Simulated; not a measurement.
Reactions of `N[SiH2]P`.

Gas-phase electronic energies from the program, PBE0-D4/def2-TZVP geometries. CCSD(T)/CBS is the MP2 limit (def2-TZVPP, def2-QZVPP) plus CCSD(T) − MP2 in def2-TZVPP, frozen cores. This one scheme is used for every species. Elements past krypton have def2 core potentials. For Ga, Ge, Se, Te outer-core shells are correlated without core-valence functions, which leaves a few kJ/mol of doubt a bond. Scalar relativity is left out up to krypton. Each species was taken in one conformer, which may not be the lowest.

```tsv
reaction	CCSD/CBS(def2) (kJ/mol)
`N[SiH2]P` + `N=C=O` → `O=C=NP` + `N[SiH3]`	30
`N[SiH2]P` + `CBS` → `N[SiH2]CBS` + PH₃	0
`N[SiH2]P` + `C=C(F)SC` → `CSP` + `C=C(F)[SiH2]N`	-26
`N[SiH2]P` + `Cl[CH2][GaH][SeH]` → `P[SiH2][SeH]` + `[NH2][GaH][CH2]Cl`	41
`N[SiH2]P` + `CCOBCl` → `CCO[SiH2]P` + `NBCl`	-38
`N[SiH2]P` + `OBF` → `N[SiH2]OBF` + PH₃	-94
`N[SiH2]P` + `[AlH3]` → `N[SiH2][AlH2]` + PH₃	22
`N[SiH2]P` + `O[SiH2][SiH2][GeH3]` → `O[SiH2][SiH2]P` + `N[SiH2][GeH3]`	6
`N[SiH2]P` + `CC` → `CC[SiH2]P` + NH₃	50
`N[SiH2]P` + H₂Te → `P[TeH]` + `N[SiH3]`	-14
```

Task: Give the CCSD(T)/CBS values in the same order. (Best estimate.)

Result: the program gave: 32, -1, -24, 40, -38, -91, 23, 6, 48, -14 kJ/mol.

Largest T1 diagnostic: 0.018, for `N=C=O`.

Wall times of runs on species here (3 to 14 atoms): PBE0-D4/def2-TZVPP single point (28 runs), 0.25 to 4.5 s each; PBE0-D4/def2-TZVP vibrational analysis (21 runs), 1.5 s to 2.8 min each. They ran on 2 to 4 threads of various AMD EPYC, Arm Neoverse and Intel Xeon processors (where recorded). Some hosts were shared, so the times are rough. The program was a development build.
